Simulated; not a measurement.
Correlation energies from several functionals, in hartree. Species: Kr3+ [Ar] 3d10 4s2 4p3; Ca+ [Ar] 4s1; Ba [Xe] 6s2; Fr+ [Rn]; Bi3+ [Hg]. Method: non-relativistic Kohn-Sham, exchange-only LDA, spin-polarised, spherical densities, point nucleus; computed with a radial shooting solver on a logarithmic mesh with Libxc functionals. Every spin shell is full or empty, so the densities are truly spherical. Functionals are evaluated on that one density, not self-consistently.

functional	Kr3+	Ca+	Ba	Fr+	Bi3+
PW92	-3.0841	-1.5345	-5.3535	-9.0583	-8.5214
Chachiyo	-3.0386	-1.5082	-5.2853	-8.9619	-8.4312
PBEsol	-1.8639	-0.86949	-3.3996	-5.9913	-5.6044
P86	-1.8531	-0.85434	-3.4192	-6.0209	-5.6270
OP (B88)	-1.5612	-0.77375	-2.7443	-4.6077	-4.3370
SCAN	-1.6331	-0.74271	-3.0160	-5.3822	-5.0390
r2SCAN	-1.6467	-0.75001	-3.0352	-5.4029	-5.0549
Tao-Mo	-1.5560	-0.69224	-2.9067	-5.2396	-4.9015

Time and hardware: 5 timed runs behind this took 0.34 to 0.59 s of wall time each (median 0.51 s), on one thread (processor not recorded).
